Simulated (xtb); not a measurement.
BrZn (SMILES [Zn][Br]), doublet, at a GFN2-xTB geometry (such geometries of metal compounds can be far from the true shape) (the spin is typed, not shown lowest).

Here is a job for xtb.
```
$ xtb mol.xyz --gfn 0 --uhf 1 --alpb acetonitrile --json

# file mol.xyz
2

Zn    -0.00000000    -0.00000000    -1.31529867
Br     0.00000000     0.00000000     1.12739886
```

Problem. What does this run give for the total energy, partial charges in atom order?

Solution. 
```yaml
total_energy: -4.4777 Eh
partial_charges_in_atom_order: Zn1 -0.08, Br2 0.08
```
The signs of these GFN0-xTB charges are the wrong way round: bromine is more electronegative than zinc and should carry the negative charge.
